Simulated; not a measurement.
The same ligand exchange along the group Mg, Zn, Cd.

Computed with an electronic-structure code on PBE0-D4/def2-TZVP structures; ΔE is electronic, products minus reactants. CCSD(T)/CBS adds triple-zeta CCSD(T) − MP2 to the extrapolated MP2 energy (def2 sets, frozen cores). This one scheme is used for every species. Functionals use def2-TZVPP. B3LYP here is the variant with VWN-RPA as its local correlation; programs differ in this. def2 core potentials past Kr. For Cd, Mg outer-core shells are correlated without core-valence functions, which leaves a few kJ/mol of doubt a bond. Scalar relativity is left out up to krypton. One conformer a species, not always the lowest.

| reaction | CCSD(T)/def2-SVP (kJ/mol) | HF/CBS(def2) (kJ/mol) | PBE0-D4 (kJ/mol) | B3LYP-D4 (kJ/mol) |
| --- | --- | --- | --- | --- |
| `[NH2][Mg][OH]` + CH₃OH → `C[O][Mg][OH]` + NH₃ | -75 | -68 | -59 | -62 |
| `[NH2][Zn][OH]` + CH₃OH → `C[O][Zn][OH]` + NH₃ | -29 | -20 | -10 | -14 |
| `[NH2][Cd][OH]` + CH₃OH → `C[O][Cd][OH]` + NH₃ | -11 | -11 | -4 | -8 |

**Question.** Give the CCSD(T)/CBS values in the same order. (An estimate is asked.)

**Answer.** The program gave: -63, -13, -4 kJ/mol.

Largest T1 diagnostic: 0.017, for `C[O][Zn][OH]`.

Wall times of runs on species here (4 to 8 atoms): PBE0-D4/def2-TZVPP single point (8 runs), 0.46 to 2.3 s each; PBE0-D4/def2-TZVP vibrational analysis (8 runs), 7.5 to 81 s each. They ran on 2 to 4 threads of various AMD EPYC and Arm Neoverse processors (where recorded). Some hosts were shared, so the times are rough. The program was a development build.
